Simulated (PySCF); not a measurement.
**Structure elucidation problem**

Molecular formula: C₆H₈O₂Si. Simulated spectra:

1H NMR (300 MHz, computed): δ 6.61 (m, 1H), 6.53 (m, 1H), 6.00 (m, 1H), 5.15 (d, 2H), 3.32 (d, 2H), 1.63 (t, 1H).

13C{1H} NMR (computed): δ 174.1 (C), 143.1 (CH2), 140.9 (CH), 81.9 (C), 78.7 (CH), 30.3 (CH2).

Computed data (PySCF 2.14.0 with density-fitted response routines): GFN2-xTB geometry, shielding tensors at PBE0/pcSseg-1 (GIAO). No relativistic terms, a single conformation, no solvent model, rapidly exchanging positions averaged.

Chemical shifts δ = σref − σ; 1H (σ = 31.72 ppm), 13C (σ = 186.93 ppm) against TMS, all at this level.

Task: Which of these isomers gave the spectra?
A. C#CCC(=O)O[SiH2]C=C
B. C#CC(=O)C[SiH2]OC=C
C. C[SiH2]C1C(=O)C=CC1=O

Result: A. 

1. Rings plus π bonds: 4 (no ring in the answer).
2. 6 carbon signals for 6 carbons: no two carbons are equivalent.
3. Carbon types of the structure: 2 × C, 2 × CH, 2 × CH2, leaving 2 H on heteroatoms.
4. δC 174.1: carbonyl carbon.
5. δC 143.1: terminal =CH2 carbon; as expected for a trigonal carbon in a double bond.
6. δC 140.9: alkene CH; the olefinic region.
7. δC 81.9: alkyne carbon; sp carbons lie upfield of alkene carbons because the cylindrical π system leaves one tensor component strongly shielded.
8. δC 78.7: terminal alkyne carbon; the triple bond shields along its axis, which puts it between sp3 and sp2 carbons.

The others: C[SiH2]C1C(=O)C=CC1=O would give 4 carbon signals, not 6; C#CC(=O)C[SiH2]OC=C has carbons computed at 189.2, 156.3, 95.9, 86.8, 86.8, 41.0.

Shifts are as computed. Against solution values, carbons near 30 ppm lie about +3 ppm off and those near 130 ppm about +5 ppm. Of 1211 compounds with measured shifts, 218 miss one by over three times the rms of a fit or turn the order of signals round; such compounds aren't used in these exercises. Multiplicities follow the n + 1 count of equivalent neighbours, as no J values were calculated; m marks all less simple cases, F and P coupling included.

Run times: 3 timed runs behind this (PBE0/pcSseg-1 NMR shielding; inputs of 17 atoms) took 45 to 84 s of wall time each, on one thread of AMD EPYC 7B13 or Arm Neoverse N1 (where recorded). Some hosts were shared, so the times are rough.
